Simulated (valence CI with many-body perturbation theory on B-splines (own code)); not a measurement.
# Level structure of Og13+

Method: relativistic CI+MBPT: five valence electrons over a frozen Dirac-Fock core [Rn] 5f14, radial functions for each j: 7 s, 7 p, 8 d, 6 f, 4 g, 1 h, with the one-electron correlation potential Σ1 (screened to all orders), the two-electron term Σ2, the three-electron term Σ3, Breit, model QED; selected single and double excitations, second order for the rest, scaled by the run's own slope (own B-spline code, finite nucleus).

No measured spectrum was set against this ion. As an estimate, terms of the open shell hold to 2 to 4 % of their energy, and close levels can change places. Among the levels kept, up to 1300 cm⁻¹ of a level comes from second order outside the variational space, and about a tenth of that is noise between levels of different J, which matters for small intervals. Excitations out of the core, of the other parity, are not computed and may begin above about 49.9 eV (a cautious bound); beyond it only levels of the ground parity were kept, without lifetimes. The start configuration was taken from a lighter ion of the sequence.

Levels 1 to 45 of 118, with energies above the lowest level, (6d3/2^4 6d5/2) J=5/2. "Leading %" is the weight of the configuration and term that name the level; weights of strongly mixed levels are sums over their largest components and can fall short. In the jj column 3d3/2^4 stands for four electrons in 3d with j = 3/2. Lifetimes count E1, E2, E3, M1 and M2 decay at the calculated energies, and are blank where another channel may lead or the interval is too uncertain; long ones can be off by a factor of two.

| No. | Configuration | Term | J | E (cm⁻¹) | Leading % | Lifetime | Leading jj |
| --- | --- | --- | --- | --- | --- | --- | --- |
| 1 | 6d⁵ | ⁴P | 5/2 | 0.0 | 26 |  | 6d3/2^4 6d5/2 (95 %) |
| 2 | 6d⁵ | ⁶S | 5/2 | 54315 | 36 | 178 μs | 6d3/2^3 6d5/2^2 (92 %) |
| 3 | 6d⁵ | ⁴G | 7/2 | 68630 | 32 | 334 μs | 6d3/2^3 6d5/2^2 (98 %) |
| 4 | 6d⁵ | ⁴D | 3/2 | 70122 | 41 | 150 μs | 6d3/2^3 6d5/2^2 (97 %) |
| 5 | 6d⁵ | ²H | 11/2 | 72764 | 42 |  | 6d3/2^3 6d5/2^2 (98 %) |
| 6 | 6d⁵ | ²G | 9/2 | 76952 | 31 | 51.4 ms | 6d3/2^3 6d5/2^2 (96 %) |
| 7 | 6d⁵ | ²D | 5/2 | 79462 | 32 | 3.21 ms | 6d3/2^3 6d5/2^2 (93 %) |
| 8 | 6d⁵ | ⁴P | 1/2 | 82223 | 40 | 21.2 ms | 6d3/2^3 6d5/2^2 (90 %) |
| 9 | 6d⁵ | ²F | 7/2 | 85832 | 40 | 8.31 ms | 6d3/2^3 6d5/2^2 (97 %) |
| 10 | 6d⁵ | ²D | 3/2 | 103180 | 59 | 1.08 ms | 6d3/2^3 6d5/2^2 (88 %) |
| 11 | 6d⁵ | ⁶S | 5/2 | 122590 | 33 | 76.8 μs | 6d3/2^2 6d5/2^3 (90 %) |
| 12 | 6d⁵ | ⁴D | 7/2 | 132320 | 52 | 142 μs | 6d3/2^2 6d5/2^3 (98 %) |
| 13 | 6d⁵ | ²I | 11/2 | 135480 | 50 | 208 μs | 6d3/2^2 6d5/2^3 (98 %) |
| 14 | 6d⁵ | ⁴G | 9/2 | 136440 | 60 | 211 μs | 6d3/2^2 6d5/2^3 (96 %) |
| 15 | 6d⁵ | ⁴D | 1/2 | 138460 | 76 | 116 μs | 6d3/2^2 6d5/2^3 (96 %) |
| 16 | 6d⁵ | ⁴P | 3/2 | 142320 | 52 | 77.3 μs | 6d3/2^2 6d5/2^3 (96 %) |
| 17 | 6d⁵ | ²F | 5/2 | 142940 | 42 | 144 μs | 6d3/2^2 6d5/2^3 (96 %) |
| 18 | 6d⁵ | ²I | 13/2 | 143220 | 99 | 978 μs | 6d3/2^2 6d5/2^3 (99 %) |
| 19 | 6d⁵ | ²H | 9/2 | 151910 | 51 | 111 μs | 6d3/2^2 6d5/2^3 (99 %) |
| 20 | 6d⁵ | ²G | 7/2 | 152380 | 58 | 394 μs | 6d3/2^2 6d5/2^3 (97 %) |
| 21 | 6d⁵ | ⁴F | 5/2 | 154100 | 64 | 112 μs | 6d3/2^2 6d5/2^3 (97 %) |
| 22 | 6d⁵ | ²D | 3/2 | 155450 | 84 | 257 μs | 6d3/2^2 6d5/2^3 (88 %) |
| 23 | 6d⁵ | ⁴P | 1/2 | 160990 | 44 | 138 μs | 6d3/2^2 6d5/2^3 (85 %) |
| 24 | 6d⁵ | ²G | 7/2 | 162680 | 46 | 205 μs | 6d3/2^2 6d5/2^3 (95 %) |
| 25 | 6d⁵ | ²G | 9/2 | 172500 | 77 | 348 μs | 6d3/2^2 6d5/2^3 (96 %) |
| 26 | 6d⁴7s | ⁴P | 1/2 | 184690 | 46 | 32.8 μs | 6d3/2^4 7s (92 %) |
| 27 | 6d⁵ | ²P | 3/2 | 186410 | 72 | 288 μs | 6d3/2^2 6d5/2^3 (95 %) |
| 28 | 6d⁵ | ²D | 5/2 | 190980 | 72 | 152 μs | 6d3/2^2 6d5/2^3 (86 %) |
| 29 | 6d⁵ | ⁴P | 5/2 | 203480 | 32 | 47.3 μs | 6d3/2 6d5/2^4 (91 %) |
| 30 | 6d⁵ | ²F | 7/2 | 213200 | 30 | 67.8 μs | 6d3/2 6d5/2^4 (98 %) |
| 31 | 6d⁵ | ⁴D | 3/2 | 215080 | 30 | 55.7 μs | 6d3/2 6d5/2^4 (96 %) |
| 32 | 6d⁵ | ²H | 11/2 | 217690 | 55 | 83.8 μs | 6d3/2 6d5/2^4 (98 %) |
| 33 | 6d⁵ | ²G | 9/2 | 223370 | 53 | 96.0 μs | 6d3/2 6d5/2^4 (95 %) |
| 34 | 6d⁵ | ²D | 5/2 | 228080 | 61 | 85.0 μs | 6d3/2 6d5/2^4 (91 %) |
| 35 | 6d⁵ | ²G | 7/2 | 230590 | 52 | 96.6 μs | 6d3/2 6d5/2^4 (95 %) |
| 36 | 6d⁵ | ²P | 1/2 | 237850 | 49 | 88.5 μs | 6d3/2 6d5/2^4 (89 %) |
| 37 | 6d⁴7s | ⁶D | 3/2 | 238420 | 57 | 32.5 μs | 6d3/2^3 6d5/2 7s (94 %) |
| 38 | 6d⁴7s | ²P | 1/2 | 255430 | 36 | 9.80 μs | 6d3/2^3 6d5/2 7s (90 %) |
| 39 | 6d⁴7s | ⁶D | 5/2 | 255450 | 42 | 28.7 μs | 6d3/2^3 6d5/2 7s (86 %) |
| 40 | 6d⁵ | ²D | 3/2 | 257230 | 73 | 65.5 μs | 6d3/2 6d5/2^4 (93 %) |
| 41 | 6d⁴7s | ⁴F | 9/2 | 258600 | 32 | 17.1 μs | 6d3/2^3 6d5/2 7s (94 %) |
| 42 | 6d⁴7s | ⁴F | 7/2 | 258960 | 25 | 29.4 μs | 6d3/2^3 6d5/2 7s (92 %) |
| 43 | 6d⁴7s | ²G | 7/2 | 268940 | 27 | 13.8 μs | 6d3/2^3 6d5/2 7s (92 %) |
| 44 | 6d⁴7s | ⁴D | 3/2 | 270460 | 34 | 13.4 μs | 6d3/2^3 6d5/2 7s (93 %) |
| 45 | 6d⁴7s | ²F | 5/2 | 274550 | 28 | 13.3 μs | 6d3/2^3 6d5/2 7s (93 %) |

The ionisation energy to 6d⁴ ³P0 of the next ion comes out as 224.79 eV. All 118 levels together are meant to be complete up to 402680 cm⁻¹.

The calculation behind this took 25 min on one thread of Intel Xeon at 2.3 GHz. The host was shared with other jobs.
